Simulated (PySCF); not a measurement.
## Two-component Hartree-Fock for Rn⁸²⁺ (radon, charge +82)

Start: [He] 2s2. Calculated with PySCF 2.14 in an even-tempered Gaussian basis (16 s from 78 bohr⁻², ratio 2.4; 13 p from 100 bohr⁻², ratio 2.4; 5 d from 320 bohr⁻², ratio 2.6; 4 f from 480 bohr⁻², ratio 2.6): generalised Hartree-Fock with the X2C-1e Hamiltonian and a Gaussian nucleus; one run each with spin-orbit coupling (SO) switched off, then screened by Boettger's factors.

```tsv
spinor shell	electrons	ε, spin-free (eV)	ε, screened SO (eV)	weight of nominal j (screened SO)	rms radius, screened SO (bohr)
1s1/2	2	-110038.2	-110038.2	1.000	0.0168
2s1/2	2	-27534.1	-27534.1	1.000	0.0656
```

| quantity | spin-free | screened SO |
| --- | --- | --- |
| E (hartree) | -10279.05412 | -10279.05412 |
| M_J | 0 | 0 |
| ⟨J²⟩ | 0.000 | 0.000 |
| ⟨L²⟩ | 0.000 | 0.000 |
| ⟨S²⟩ | 0.000 | 0.000 |

Breit and QED terms are absent; they matter most for the inner s and p1/2 levels.

Densities and radii are taken from the X2C orbitals without a picture-change correction, which distorts them close to the nucleus.

Without spin-orbit coupling the j labels of p, d and f shells carry no meaning; the spin-free column gives the mean over the occupied spinors of each nl shell.
